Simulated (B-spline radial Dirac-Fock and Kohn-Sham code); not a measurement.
Level of theory: relaxed Dirac-Fock hole states (ΔSCF) with Breit and QED corrections and a finite nucleus; a radial finite-basis atomic code. Free atoms and ions in their tabulated ground configurations, energies from the vacuum level.

Problem. Order these levels by binding energy, lowest first.
A. Pd⁷⁺ 2p3/2
B. Pa³⁺ 3d3/2
C. Au⁶⁺ 3s
D. Bi 3p1/2
E. Ho⁵⁺ 3p3/2
F. Re³⁺ 3p3/2

Solution. E (1828.0 eV), F (2414.4 eV), A (3314.6 eV), C (3536.1 eV), B (3639.3 eV), D (3709.8 eV).

Values without a named source are computed, but for edge energies of neutral atoms, which are taken from tables.
